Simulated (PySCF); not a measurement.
**Nuclear repulsion and electron count by hand**

System: CuF (SMILES [F][Cu]), singlet, at a GFN2-xTB geometry (such geometries of metal compounds can be far from the true shape). Level: PBE0/cc-pVDZ in PySCF. Sums are taken with unrounded values, so a last digit can differ.

Coordinates (Å):

```
atom        x        y         z
----  -------  -------  --------
Cu1   0.00000  0.00000  -0.40616
F2    0.00000  0.00000   1.30873
```

**Question.** Work out the nuclear repulsion energy and the numbers of alpha and beta electrons.

**Answer.** In atomic units each pair adds Z_i Z_j / r_ij, with r in bohr (1 bohr = 0.529177 Å).
| pair | r (Å) | r (bohr) | Z_i Z_j | term (Eh) |
|---|---|---|---|---|
| Cu1-F2 | 1.7149 | 3.2407 | 261 | 80.5389 |
The sum is 80.5389 Eh; PySCF gives 80.5389 Eh. The atomic numbers add up to 38, so at charge +0 there are 38 electrons; multiplicity 1 means 0 unpaired, so 19 alpha and 19 beta.
